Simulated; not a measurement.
Results of a calculation; reference values are marked as such.
Es XXIV, 76 electrons, occupied as [Xe] 4f14 5d8 (the NIST ground configuration).

Level of theory: scalar-relativistic Kohn-Sham, SCAN, spin-polarised, spherical densities, finite nucleus; open shells are filled with parallel spins first (spin-orbit coupling, left out, can overturn this in heavy ions); meta-GGA in the generalised Kohn-Sham scheme; Fermi nuclear charge, rms radius 5.85 fm (estimated from 0.836 A^(1/3) + 0.57 fm) (a radial shooting solver on a logarithmic mesh with Libxc functionals).

Energy parts (eV):
part                       energy
total                  -914664.06
kinetic                1112667.92
electron-nucleus      -2306159.21
Hartree                 292955.21
exchange-correlation    -14127.98

Orbitals (lengths in bohr, moments of r in powers of bohr):
orbital  occ.  eigenvalue (eV)      <r>
1s up       1        -139689.5  0.01220
1s down     1        -139689.5  0.01220
2s up       1        -27373.69  0.05112
2s down     1        -27373.25  0.05112
2p up       3        -22208.88  0.04872
2p down     3        -22208.41  0.04872
3s up       1        -7500.876   0.1321
3s down     1        -7500.638   0.1321
3p up       3        -6086.188   0.1381
3p down     3        -6085.889   0.1381
3d up       5        -4991.925   0.1262
3d down     5        -4991.441   0.1262
4s up       1        -2397.825   0.2833
4s down     1        -2397.037   0.2833
4p up       3        -1934.002   0.3078
4p down     3        -1933.343   0.3078
4d up       5        -1514.128   0.3177
4d down     5        -1513.336   0.3177
4f up       7        -1090.012   0.3068
4f down     7        -1089.153   0.3066
5s up       1        -946.9422   0.5646
5s down     1        -943.3722   0.5638
5p up       3        -791.0403   0.6251
5p down     3        -787.1162   0.6247
5d up       5        -635.2326   0.6863
5d down     3        -631.3485   0.6865

The highest occupied level is 5d down at -631.35 eV. For comparison, the ionisation energy in NIST's Atomic Spectra Database is 638 eV (theoretical). In exact Kohn-Sham theory the highest level is minus the ionisation energy, but local and semilocal functionals leave it too shallow, through self-interaction and a potential that decays too fast; potentials with the right tail come closer. The electron density at the nucleus is 1.255e+07 e/bohr^3 (large components only). Spin moment in Bohr magnetons: 2.

Empty levels of this run are not shown, since the potential may be unsettled where no density lies.

The run behind this needed 0.36 s of wall time on one thread (processor not recorded).
